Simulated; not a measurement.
Values are calculated unless marked as measured or tabulated.
Species: Np+. Configuration: [Rn] 5f5 7d1 (not the ground configuration).

Level of theory: Dirac Kohn-Sham, LDA (Slater exchange, Perdew-Wang correlation), spin-unpolarised, spherical densities, finite nucleus; open shells fill j = l - 1/2 first; Fermi nuclear charge, rms radius 5.7436 fm (a radial shooting solver on a logarithmic mesh with Libxc functionals).

Energy parts (eV):
part                       energy
total                  -784919.71
kinetic                 965087.20
electron-nucleus      -2029109.35
Hartree                 291990.35
exchange-correlation    -12887.91

Orbitals (lengths in bohr, moments of r in powers of bohr; r(max) is where P^2 peaks):
\begin{tabular}{lrrrrr}
orbital & occ. & eigenvalue (eV) & <r> & r(max) & <r^4> \\ \hline
1s1/2 & 2 & -118653.2 & 0.01345 & 0.007979 & 1.857e-07 \\
2s1/2 & 2 & -22259.13 & 0.05565 & 0.04781 & 0.00002505 \\
2p1/2 & 2 & -21502.19 & 0.04496 & 0.03398 & 0.00001424 \\
2p3/2 & 4 & -17467.71 & 0.05532 & 0.04304 & 0.00002736 \\
3s1/2 & 2 & -5642.547 & 0.1449 & 0.1350 & 0.0008906 \\
3p1/2 & 2 & -5291.726 & 0.1360 & 0.1248 & 0.0007518 \\
3p3/2 & 4 & -4359.688 & 0.1546 & 0.1428 & 0.001210 \\
3d3/2 & 4 & -3794.732 & 0.1332 & 0.1096 & 0.0007631 \\
3d5/2 & 6 & -3606.526 & 0.1387 & 0.1144 & 0.0008741 \\
4s1/2 & 2 & -1449.949 & 0.3148 & 0.3002 & 0.01800 \\
4p1/2 & 2 & -1290.276 & 0.3127 & 0.2958 & 0.01823 \\
4p3/2 & 4 & -1045.704 & 0.3496 & 0.3307 & 0.02810 \\
4d3/2 & 4 & -788.8827 & 0.3458 & 0.3182 & 0.02929 \\
4d5/2 & 6 & -744.0199 & 0.3568 & 0.3282 & 0.03299 \\
4f5/2 & 6 & -405.9519 & 0.3449 & 0.2781 & 0.03453 \\
4f7/2 & 8 & -394.1498 & 0.3503 & 0.2824 & 0.03658 \\
5s1/2 & 2 & -328.2235 & 0.6537 & 0.6216 & 0.3207 \\
5p1/2 & 2 & -265.3993 & 0.6789 & 0.6385 & 0.3833 \\
5p3/2 & 4 & -206.4557 & 0.7591 & 0.7112 & 0.5995 \\
5d3/2 & 4 & -114.0464 & 0.8492 & 0.7672 & 1.019 \\
5d5/2 & 6 & -105.3250 & 0.8779 & 0.7912 & 1.167 \\
5f5/2 & 5 & -10.7463 & 1.454 & 1.027 & 17.05 \\
5f7/2 & 0 & -9.8587 & 1.509 & 1.049 & 20.57 \\
6s1/2 & 2 & -56.0395 & 1.454 & 1.327 & 8.064 \\
6p1/2 & 2 & -38.0643 & 1.630 & 1.450 & 13.33 \\
6p3/2 & 4 & -28.8171 & 1.878 & 1.656 & 23.65 \\
7d3/2 & 1 & -3.4424 & 7.885 & 7.374 & 6642 \\
7d5/2 & 0 & -3.3592 & 8.033 & 7.551 & 7156 \\
\end{tabular}

The highest occupied level is 7d3/2 at -3.442 eV. The configuration is held as typed, so some empty levels lie below it. The electron density at the nucleus is 6.725e+06 e/bohr^3.

The calculation behind this took 0.27 s on one thread of Arm Neoverse N1. The host was shared with other jobs, which can slow a run.
